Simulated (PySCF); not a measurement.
A GIAO shielding run with PySCF (density fitting, non-relativistic, gas phase) on `CCOC(=O)c1cccc(F)c1`, C9H9FO2:

```
{"job": {"kind": "nmr", "xc": "PBE0", "basis": "pcSseg-1"}, "charge": 0, "multiplicity": 1}
C      3.620840     0.854176    -0.462018
C      2.744981    -0.383671    -0.437285
O      1.395265     0.023258    -0.206961
C      0.484593    -0.951734    -0.153155
O      0.751349    -2.121055    -0.288327
C     -0.887715    -0.434843     0.092645
C     -1.936833    -1.347239     0.171283
C     -3.227271    -0.906646     0.400786
C     -3.485693     0.445537     0.553281
C     -2.430557     1.338381     0.470906
F     -2.680244     2.655243     0.618064
C     -1.132511     0.926342     0.243287
H      3.553681     1.380085     0.486423
H      3.300483     1.524394    -1.254998
H      4.653333     0.566533    -0.636109
H      3.046018    -1.071868     0.360504
H      2.791941    -0.926378    -1.387948
H     -1.716827    -2.396597     0.049735
H     -4.039113    -1.614923     0.462202
H     -4.483576     0.813777     0.732740
H     -0.331064     1.644171     0.184473
```

Hardware: 1 thread of an Arm Neoverse V1, shared host. The job also computes population analyses, field gradients, ring-centre shieldings.

(1) How large is the calculation?

(2) How long does it take?

Results:

(1) 88 electrons, 249 basis functions and 1284 auxiliary functions.

(2) 64 s of wall time, with 14 SCF cycles and 5 response iterations. Times on a shared host scatter by some tens of per cent.
